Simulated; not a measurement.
Input:

Input:
```yaml
crystal:
  periodic: [false, false, false]
  atoms:
    - {symbol: C, position_ang: [-1.10482799, 0.00685239, -0.02645507]}
    - {symbol: N, position_ang: [0.31271397, -0.00193952, 0.00748792]}
    - {symbol: C, position_ang: [1.47683890, -0.00915969, 0.03536285]}
    - {symbol: H, position_ang: [-1.46003960, -0.68901516, -0.78610308]}
    - {symbol: H, position_ang: [-1.49901660, -0.29209176, 0.94448251]}
    - {symbol: H, position_ang: [-1.46200701, 1.00852736, -0.26424163]}
basis:
  gaussian:
    orbitals: cc-pVTZ-DK
magnetization: {spin_polarized: false}
correlation: {method: ccsd_t, electrons: outside_noble_gas}
```

Problem. Predict the final energy.

Solution. -132.54729 Eh (X2C-CCSD(T)/cc-pVTZ-DK). The basis has 132 functions.
